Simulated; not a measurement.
Reactions of H$_{6}$O$_{2}$SSi$_{2}$, SMILES `O[SiH2][SiH](O)S`.

Isolated molecules relaxed with PBE0-D4/def2-TZVP; ΔE leaves out vibrations. CCSD(T)/CBS adds triple-zeta CCSD(T) − MP2 to the extrapolated MP2 energy (def2 sets, frozen cores). This one scheme is used for every species. Functionals use def2-TZVPP. For Ge outer-core shells are correlated without core-valence functions, which leaves a few kJ/mol of doubt a bond. Scalar relativity is left out up to krypton. One conformer a species, not always the lowest.

| reaction | r2SCAN-D4 (kJ/mol) |
| --- | --- |
| `O[SiH2][SiH](O)S` + CH₃OH → `CO[SiH](O)[SiH2]O` + H₂S | -28 |
| `O[SiH2][SiH](O)S` + `[SH][GeH3]` → `O[SiH2][S][GeH3]` + `O[SiH2]S` | -81 |
| `O[SiH2][SiH](O)S` → `O[SiH2]S` + `O[SiH]` | 193 |
| `O[SiH2][SiH](O)S` → `O[SiH](O)S` + `[SiH2]` | 226 |
| `O[SiH2][SiH](O)S` + NH₃ → `N[SiH2][SiH](O)S` + H₂O | 44 |
| `O[SiH2][SiH](O)S` → `O[SiH2]O` + `[SiH]S` | 155 |
| `O[SiH2][SiH](O)S` → `O[SiH3]` + `O[Si]S` | 149 |
| `O[SiH2][SiH](O)S` + H–F → `O[SiH2][SiH](F)S` + H₂O | -37 |
| `O[SiH2][SiH](O)S` + `OC(O)F` → `O[SiH2]OC(O)F` + `O[SiH2]S` | -121 |
| `O[SiH2][SiH](O)S` + SiH₄ → `O[SiH2][SiH](O)[SiH3]` + H₂S | 75 |

Problem. Give the CCSD(T)/CBS values in the same order. (Best estimate.)

Solution. Computed: -32, -85, 174, 203, 40, 139, 135, -36, -125, 75 kJ/mol.

Largest T1 diagnostic: 0.016, for `[SiH]S`.

Wall times of runs on species here (2 to 14 atoms): PBE0-D4/def2-TZVPP single point (23 runs), 0.15 to 5.5 s each on 2 to 4 threads, plus one NVIDIA H100 GPU for one of the runs; PBE0-D4/def2-TZVP vibrational analysis (16 runs), 0.8 s to 1.9 min each on 2 to 4 threads. They ran on various AMD EPYC and Arm Neoverse processors (where recorded). Some hosts and some GPUs were shared, and the program was a development build.
